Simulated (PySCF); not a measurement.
The aim was a calculation of C3H9Ge, charge +1, singlet, geometry from GFN2-xTB (a state made from the parent by changing its charge) with CASSCF(2,3)/STO-3G (PySCF).

Here is a job for PySCF.
```python
from pyscf import gto, scf, mcscf
import numpy

mol = gto.M(
    atom='''
C    -0.425855    1.920198    0.239691
Ge   -0.000000   -0.000000   -0.000000
C     1.886195   -0.606488    0.020187
C    -1.460340   -1.313710   -0.259878
H     0.483186    2.507625    0.369913
H    -1.067395    2.042530    1.114006
H    -0.971740    2.281858   -0.633337
H     2.438286   -0.099185   -0.772785
H     1.950237   -1.685134   -0.124046
H     2.342631   -0.338513    0.974557
H    -1.323063   -1.823681   -1.214892
H    -1.418718   -2.063009    0.532451
H    -2.433423   -0.822491   -0.245867
''',
    basis='sto-3g',
    charge=1,
    spin=0,
    verbose=4,
)

mf = scf.RHF(mol)
mf.kernel()
mc = mcscf.CASSCF(mf, 43, 2)
mc.fix_spin_(ss=0.0)
mc.kernel()
occ = numpy.linalg.eigvalsh(mc.fcisolver.make_rdm1(mc.ci, mc.ncas, mc.nelecas))[::-1]
ss = mc.fcisolver.spin_square(mc.ci, mc.ncas, mc.nelecas)[0]
print('natural occupations', occ.round(4), ' <S^2>', round(ss, 4))
```

It wrote (shortened):

```
basis = sto-3g
ecp = {}

******** <class 'pyscf.scf.hf.RHF'> ********
method = RHF
initial guess = minao
damping factor = 0
level_shift factor = 0
DIIS = <class 'pyscf.scf.diis.CDIIS'>
diis_start_cycle = 1
diis_space = 8
diis_damp = 0
SCF conv_tol = 1e-09
SCF conv_tol_grad = None
SCF max_cycles = 50
direct_scf = True
direct_scf_tol = 1e-13
Set gradient conv threshold to 3.16228e-05
Initial guess from minao.
init E= -2166.56141969259
  HOMO = -0.484644880650167  LUMO = -0.219543776534088  gap/eV = 7.21377
cycle= 1 E= -2169.0151064389  delta_E= -2.45  |g|= 0.349  |ddm|= 3.89
  HOMO = -0.56758066994077  LUMO = -0.0486218766765092  gap/eV = 14.12159
cycle= 2 E= -2169.06486344109  delta_E= -0.0498  |g|= 0.064  |ddm|= 0.609
  HOMO = -0.594190012923578  LUMO = -0.0911084753647957  gap/eV = 13.68955
cycle= 3 E= -2169.06672268284  delta_E= -0.00186  |g|= 0.016  |ddm|= 0.119
  HOMO = -0.598660209096914  LUMO = -0.0905912320598629  gap/eV = 13.82526
cycle= 4 E= -2169.0668748141  delta_E= -0.000152  |g|= 0.00362  |ddm|= 0.0325
  HOMO = -0.597235424591085  LUMO = -0.0892931161932099  gap/eV = 13.82181
cycle= 5 E= -2169.06688348465  delta_E= -8.67e-06  |g|= 0.00054  |ddm|= 0.00883
  HOMO = -0.597170189053727  LUMO = -0.0891516213629838  gap/eV = 13.82389
cycle= 6 E= -2169.06688373862  delta_E= -2.54e-07  |g|= 5.02e-05  |ddm|= 0.00156
  HOMO = -0.597171519182256  LUMO = -0.0891518995024018  gap/eV = 13.82392
cycle= 7 E= -2169.0668837408  delta_E= -2.18e-09  |g|= 6.24e-06  |ddm|= 0.000142
  HOMO = -0.597171189044052  LUMO = -0.0891522470584128  gap/eV = 13.82390
cycle= 8 E= -2169.06688374083  delta_E= -3.18e-11  |g|= 4.55e-07  |ddm|= 1.5e-05
  HOMO = -0.597171130910928  LUMO = -0.089152169162912  gap/eV = 13.82390
Extra cycle  E= -2169.06688374083  delta_E= 4.55e-12  |g|= 1.47e-07  |ddm|= 8.2e-07
converged SCF energy = -2169.06688374083
Traceback (most recent call last):
  File "input.py", line 30, in <module>
  File "site-packages/pyscf/mcscf/mc1step.py", line 870, in kernel
  File "site-packages/pyscf/mcscf/casci.py", line 878, in check_sanity
AssertionError
```

**Question.** Diagnose this run.

**Answer.** The active space reaches past the basis. The run stops with an error: `AssertionError`. Mend: 3 orbitals.
```diff
 mf.kernel()
-mc = mcscf.CASSCF(mf, 43, 2)
+mc = mcscf.CASSCF(mf, 3, 2)
 mc.fix_spin_(ss=0.0)
```
The mended run converges to -2169.08083 Eh.
